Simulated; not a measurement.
Spin states of [H7Si3]+, started from a rough xTB geometry. Each multiplicity (1, 3) was relaxed separately from this start (or a copy with other small noise):

```xyz
10

Si     2.2830     0.3074     0.2170
Si     0.0035    -0.3870    -0.3943
Si    -2.2773    -0.0324     0.1527
H      2.9432    -0.9180     0.6473
H      2.0675     1.3148     1.2528
H      2.8668     0.8653    -1.0641
H      0.1393    -1.2600    -1.5397
H     -2.9265    -1.3569     0.2314
H     -2.8126     0.7894    -0.9249
H     -2.2870     0.6776     1.4218
```

Charge 1. Energies are electronic, without zero-point terms. Only these multiplicities were tried. The multiplicity alone is fixed; the spatial state is the one that the search reached.

Task: What spin state does PBE0/def2-TZVP (unrestricted) prefer here?

Result: Singlet < triplet. The singlet lies lowest; the triplet follows 37.3 kcal/mol above it.

```json
[
 {"state": "singlet", "ΔE (kcal/mol)": "0.0", "<S²>": "0.00", "point group": "C1", "bonding": "same bonds", "Hessian": "very flat minimum (lowest mode 8 cm⁻¹; its symmetry is not resolved)"},
 {"state": "triplet", "ΔE (kcal/mol)": "37.3", "<S²>": "2.01", "point group": "C1", "bonding": "same bonds", "Hessian": "minimum"}
]
```

- singlet: Bond lengths (Å): Si1–Si2 2.360, Si1–H4 1.484, Si1–H5 1.476, Si1–H6 1.482, Si2–Si3 2.359, Si2–H7 1.488, Si3–H8 1.480, Si3–H9 1.486 (the first ones only); angles (°): Si2–Si1–H4 101.5, Si2–Si1–H5 108.3, Si2–Si1–H6 103.5, H4–Si1–H5 114.2, H4–Si1–H6 112.9, H5–Si1–H6 114.8, Si1–Si2–Si3 132.7, Si1–Si2–H7 113.5 (the first ones only).
- triplet: Bonds (Å): Si1–Si2 2.466, Si1–H4 1.485, Si1–H5 1.476, Si1–H6 1.477, Si2–Si3 2.461, Si2–H7 1.488, Si3–H8 1.486, Si3–H9 1.478 (the first ones only); angles (°): Si2–Si1–H4 96.3, Si2–Si1–H5 106.6, Si2–Si1–H6 105.0, H4–Si1–H5 114.9, H4–Si1–H6 115.6, H5–Si1–H6 115.5, Si1–Si2–Si3 85.2, Si1–Si2–H7 113.9 (the first ones only).
